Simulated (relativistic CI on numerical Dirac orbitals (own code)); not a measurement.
# Electric-dipole transitions in Ts⁷⁹⁺

Method of calculation: Dirac-Coulomb-Breit CI, KLI orbitals optimised for each configuration, model QED (radiative potential, 1s self-energy scaled to tabulated hydrogen-like ionisation energies up to Z = 110 and extrapolated), unscaled Slater integrals (own radial code, finite nucleus).

Configuration list (outside the closed core [Ar] 3d10): 4s²4p⁶4d², 4s²4p⁶4d4f, 4s²4p⁵4d³, 4s²4p⁵4d²4f, 4s4p⁶4d³, 4s4p⁶4d²4f, 4s²4p⁶4f5s, 4s²4p⁶4d5s, 4s²4p⁶4d5p, 4s²4p⁵4d²5s, 4s²4p⁶4d5d, 4s²4p⁶4d5f, 4s²4p⁶5s5p, 4s²4p⁶4d5g, 4s²4p⁶4d6s, 4s²4p⁶4d7s, 4s²4p⁶4f², 4s²4p⁵4f³, 4s4p⁶4f³, 4p⁶4d⁴, 4p⁵4d⁵, 4p⁵4d⁴4f, 4s²4p⁶4f5p, 4s²4p⁵4f²5p, 4s4p⁶4f²5p, 4s²4p⁶5s², 4s²4p⁵4f5s², 4s4p⁶4f5s², 4s²4p⁶5p², 4s²4p⁵4f5p², 4s4p⁶4f5p², 4s4p⁶4d5s², 4s4p⁵4d4f5s², 4p⁶4d4f5s², 4p⁶4d²5s², 4p⁵4d³5s², 4p⁵4d²4f5s². Double excitations out of closed p, d and f shells are left out; levels of such configurations are missing from the list, as are those of other unlisted configurations, and high levels can miss mixing partners. These lack a partner that the ground configuration has and come out too high: 4s²4p⁵4d²5s.

```csv
λ vac (nm),Lower,Upper,A (s⁻¹),log gf,S velocity/length
1.9681,4s²4p⁶4d² ³F2 [1],4s²4p⁶4d4f ³G°3 [38],1.39e+13,0.75,0.90
1.9937,4s²4p⁶4d² ³F3 [3],4s²4p⁶4d4f ³F°3 [80],6.82e+12,0.45,0.87
1.9967,4s²4p⁶4d² ³F3 [3],4s²4p⁶4d4f ³G°4 [79],5.48e+12,0.47,0.90
1.9991,4s²4p⁶4d² ³P0 [2],4s²4p⁶4d4f ³D°1 [39],1.03e+13,0.27,0.89
2.0027,4s²4p⁶4d² ³P2 [4],4s²4p⁶4d4f ³D°2 [81],8.08e+12,0.39,0.88
2.0183,4s²4p⁶4d² ³P2 [4],4s²4p⁶4d4f ³F°3 [80],5.05e+12,0.33,0.88
2.0319,4s²4p⁶4d² ¹G4 [5],4s²4p⁶4d4f ³G°4 [79],6.37e+12,0.55,0.83
2.0391,4s²4p⁶4d² ³F2 [1],4s²4p⁶4d4f ³F°2 [37],8.94e+12,0.44,0.87
2.0443,4s²4p⁶4d² ¹G4 [5],4s²4p⁶4d4f ¹H°5 [78],7.55e+12,0.72,0.93
2.0646,4s²4p⁵4d³ ³H°6 [20],4s²4p⁵4d²4f ³I7 [195],5.88e+12,0.75,0.93
2.0648,4s²4p⁵4d³ ³F°3 [10],4s²4p⁵4d²4f ³G4 [113],5.74e+12,0.52,0.98
2.0671,4s²4p⁵4d³ ³D°2 [7],4s²4p⁵4d²4f ³F3 [104],4.57e+12,0.31,0.97
2.0750,4s²4p⁵4d³ ³G°5 [19],4s²4p⁵4d²4f ³I6 [192],4.47e+12,0.57,0.93
2.1077,4s²4p⁶4d4f ³G°3 [38],4s²4p⁶4f² ³H4 [294],1.06e+13,0.80,0.84
2.1079,4s²4p⁶4d² ³F4 [11],4s²4p⁵4d³ ³D°3 [131],7.39e+12,0.54,0.85
2.1170,4s²4p⁶4d² ¹G4 [5],4s²4p⁵4d³ ¹F°3 [77],7.44e+12,0.54,0.88
2.1182,4s²4p⁶4d² ³F3 [3],4s²4p⁵4d³ ³D°2 [75],6.67e+12,0.35,0.85
2.1392,4s²4p⁶4d² ³F2 [1],4s²4p⁵4d³ ³D°1 [36],6.03e+12,0.09,0.82
2.1417,4s²4p⁶4d² ³F4 [11],4s²4p⁵4d³ ³F°4 [123],8.15e+12,0.70,0.81
2.1820,4s²4p⁶4d² ¹G4 [5],4s²4p⁵4d³ ³F°4 [74],3.37e+12,0.34,0.75
```

Terms are leading LS components. Brackets give the number of a level in order of energy, since labels repeat. The list gives strong lines, with weight on those to low levels, among the lowest 400 of 5247 levels, so that lines to higher ones, which can be the strongest, are missing. Levels whose partners in the same complex of configurations lie outside the list can be far off, and so can their lines. Rates are taken at the computed energies, electric ones in the length gauge. A velocity-to-length ratio far from 1 marks an uncertain rate.

At this charge energies of transitions that change n are usually good to better than 1 %, and those within a shell (Δn = 0) to a few per cent.

LS names give the leading component of a level, which can be under half, so a name can repeat, a term be missing and a line seem to break the LS rules.

Cost: the calculation behind this needed 8.3 s on one thread of Intel Xeon Platinum 8488C (Sapphire Rapids). The host was shared with other jobs.
